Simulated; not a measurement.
I II, 52 electrons, occupied as [Kr] 4d10 5s2 5p3 5d1 (not the ground configuration). Calculated with a radial shooting solver on a logarithmic mesh with Libxc functionals: Dirac Kohn-Sham, PBE, spin-unpolarised, spherical densities, finite nucleus; open shells fill j = l - 1/2 first; Fermi nuclear charge, rms radius 4.75 fm.

Spin-orbit splittings of the eigenvalues, e(l+1/2) - e(l-1/2), with zeta = 2 splitting/(2l+1) and mean radii in bohr:

shell,occ.,splitting (eV),zeta (eV),<r> j=l-1/2,<r> j=l+1/2
2p,6,298.7,199.2,0.09846,0.1041
3p,6,56.22,37.48,0.3040,0.3155
3d,10,11.82,4.728,0.2865,0.2901
4p,6,10.95,7.300,0.7726,0.8007
4d,10,1.719,0.6878,0.9124,0.9237
5p,3,1.217,0.8116,2.208,2.298
5d,1,0.07502,0.03001,3.880,3.930
6p,0,0.1564,0.1043,6.103,6.289

Run time: the run behind this needed 0.13 s on one thread (processor not recorded).
